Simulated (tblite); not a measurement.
Compound: C7H8N2.
Atom-mapped SMILES: `[CH3:1]/[N:2]=[CH:3]/[c:4]1[cH:5][cH:6][cH:7][cH:8][n:9]1` (hydrogens: H10, H11, H12 on C1; H13 on C3; H14 on C5; H15 on C6; H16 on C7; H17 on C8)

Cartesian coordinates in Å at the GFN2-xTB level; atoms count from 1:
```
atom  x, y, z in Å
C1     3.3846   -0.1556   -0.0145
N2     2.0247    0.2363    0.1503
C3     1.1052   -0.6254    0.1052
C4    -0.2979   -0.2600    0.2642
C5    -0.6930    1.0592    0.4969
C6    -2.0415    1.3311    0.6336
C7    -2.9478    0.2852    0.5333
C8    -2.4542   -0.9909    0.2998
N9    -1.1707   -1.2619    0.1698
H10    3.9345    0.1387    0.8812
H11    3.8002    0.4045   -0.8536
H12    3.5175   -1.2320   -0.1900
H13    1.2845   -1.6964   -0.0590
H14    0.0606    1.8266    0.5633
H15   -2.3843    2.3402    0.8143
H16   -4.0091    0.4523    0.6320
H17   -3.1204   -1.8400    0.2128
```

Calculated harmonic vibrations of the isolated species, GFN2-xTB (tblite), most abundant isotopes, no scaling. This tight-binding method is rough: wavenumbers can miss measured ones by several per cent, in bad cases by 10 to 20. One conformer, not necessarily the lowest.

Harmonic wavenumbers (cm⁻¹): 77.4, 125.7, 132.4, 200.5, 258.1, 354.4, 370.9, 418.3, 478.6, 594.1, 631.6, 705.4, 763.3, 862.9, 895.5, 915.0, 923.6, 937.6, 1007.9, 1044.1, 1078.1, 1083.9, 1114.8, 1145.8, 1159.2, 1235.9, 1243.8, 1297.9, 1324.7, 1388.5, 1411.2, 1442.7, 1455.3, 1469.2, 1561.1, 1573.1, 1719.4, 2860.7, 2887.6, 2979.0, 2996.5, 3051.9, 3070.2, 3095.2, 3115.1.

A = 5255, B = 944.3, C = 804.5 MHz; mass 120.069 u (most abundant isotopes); point group Cs, symmetry number 1.

Q: Zero-point energy?

A: ½Σν̃ = 29229 cm⁻¹ = 349.65 kJ/mol.

Q: Entropy at 500 K, 1 bar (ideal gas, RRHO, classical rotation)?

A: Translation 179.32, rotation 126.86, vibration 156.18: S = 462.4 J/(mol K).

Q: And Cp and H(500 K) − H(0)?

A: Cp = 209.68 J/(mol K), of which vibrations give 176.42 (their classical limit is 45 R = 374.2); H(500 K) − H(0) = 59.43 kJ/mol without the zero-point energy, 42.80 from vibrations.

Q: How do the functions run with temperature in this model?

A: 
```json
{"T (K)": "50", "S (J/(mol K))": "235.0", "Cp (J/(mol K))": "45.9", "H − H(0) (kJ/mol)": "1.86", "G − H(0) (kJ/mol)": "-9.89", "ln q(vib)": "0.17"}
{"T (K)": "100", "S (J/(mol K))": "272.7", "Cp (J/(mol K))": "64.5", "H − H(0) (kJ/mol)": "4.64", "G − H(0) (kJ/mol)": "-22.63", "ln q(vib)": "0.84"}
{"T (K)": "298.15", "S (J/(mol K))": "373.8", "Cp (J/(mol K))": "135.9", "H − H(0) (kJ/mol)": "24.23", "G − H(0) (kJ/mol)": "-87.23", "ln q(vib)": "4.43"}
{"T (K)": "373.15", "S (J/(mol K))": "407.5", "Cp (J/(mol K))": "165.5", "H − H(0) (kJ/mol)": "35.54", "G − H(0) (kJ/mol)": "-116.54", "ln q(vib)": "5.91"}
{"T (K)": "750", "S (J/(mol K))": "560.0", "Cp (J/(mol K))": "270.9", "H − H(0) (kJ/mol)": "120.13", "G − H(0) (kJ/mol)": "-299.84", "ln q(vib)": "13.64"}
{"T (K)": "1000", "S (J/(mol K))": "643.6", "Cp (J/(mol K))": "309.3", "H − H(0) (kJ/mol)": "193.00", "G − H(0) (kJ/mol)": "-450.55", "ln q(vib)": "18.59"}
```

q(vib) and H(0) count from the zero-point level.

Q: Which modes carry the vibrational entropy at 500 K?

A: 77.4 cm⁻¹: 20.82; 125.7 cm⁻¹: 16.81; 132.4 cm⁻¹: 16.39; 200.5 cm⁻¹: 13.00; 258.1 cm⁻¹: 10.98; 354.4 cm⁻¹: 8.50 J/(mol K); the other 39 give 69.68 together.

Hindered rotation and anharmonicity are outside this model. Other conformers, if any are populated, would add a mixing term that is left out.

Hardware: one thread of an Arm Neoverse V1, no GPU, on a shared host. This covers the Hessian and the dipole derivatives.
